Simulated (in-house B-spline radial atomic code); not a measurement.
Radial electron density of neutral lawrencium, [Rn] 5f14 7s2 7p1. Level of theory: scalar-relativistic (X2C) LC-wPBE, spin-polarised, spherical fractional occupations, Fermi nucleus of rms radius 5.94651 fm; calculated with a B-spline radial code for spherical atoms.

Caution: exact exchange at fractional occupations of open shells leaves self-interaction of up to several eV.

One-electron X2C: radii and densities carry no picture-change correction, so inner-shell <1/r> comes out high (for 1s by about 2 % at Z = 33, 5 % at 54, 10 % at 75, 30 % at 118) and <r> low.

Columns: r (bohr), 4πr²n(r) (electrons per bohr), bar.

```
0.000194    13.43 ###
0.000248    17.81 ####
0.000317    23.28 #####
0.000405    30.07 ######
0.000518    38.51 ########
0.000662    48.79 ##########
0.000846    61.18 #############
 0.00108    75.72 ################
 0.00138    92.43 ###################
 0.00177    111.1 #######################
 0.00226    130.1 ###########################
 0.00288      148 ###############################
 0.00369    162.9 ##################################
 0.00471    171.4 ####################################
 0.00602    171.4 ####################################
 0.00769    162.3 ##################################
 0.00983    147.4 ###############################
  0.0126    134.9 ############################
  0.0161    136.2 #############################
  0.0205    156.8 #################################
  0.0262    189.5 ########################################
  0.0335    210.1 ############################################
  0.0428    198.5 ##########################################
  0.0547    170.1 ####################################
    0.07    168.6 ###################################
  0.0894    198.4 ##########################################
   0.114    198.9 ##########################################
   0.146    152.1 ################################
   0.187    135.7 ############################
   0.239    155.6 #################################
   0.305    126.8 ###########################
    0.39     71.5 ###############
   0.498    56.97 ############
   0.636    55.21 ############
   0.813       40 ########
    1.04     25.2 #####
    1.33    15.01 ###
     1.7    7.296 ##
    2.17     2.93 #
    2.77    1.373 
    3.54   0.8815 
    4.53   0.5329 
    5.79   0.2617 
    7.39   0.1081 
    9.45  0.03634 
    12.1 0.008677 
    15.4 0.001342 
    19.7 0.0001065
```

On this grid the curve has 4 maxima, near 0.00471, 0.0335, 0.114, 0.239 bohr.

The 7s down radial function P(r) = rR(r), positive near the nucleus:

```
r (bohr)         P
0.000194   0.02044
0.000317   0.02685
0.000518    0.0344
0.000846   0.04303
 0.00138    0.0521
 0.00226    0.0599
 0.00369   0.06243
 0.00602     0.053
 0.00983   0.02325
  0.0161  -0.02825
  0.0262  -0.07276
  0.0428  -0.04398
    0.07   0.07194
   0.114   0.06673
   0.187   -0.1279
   0.305   0.02566
   0.498    0.1621
   0.813   -0.2591
    1.33  -0.07427
    2.17    0.5235
    3.54    0.5643
    5.79    0.2023
    9.45   0.01913
```

Timing: the calculation behind this needed 3 s (wall time) on one thread (processor not recorded).
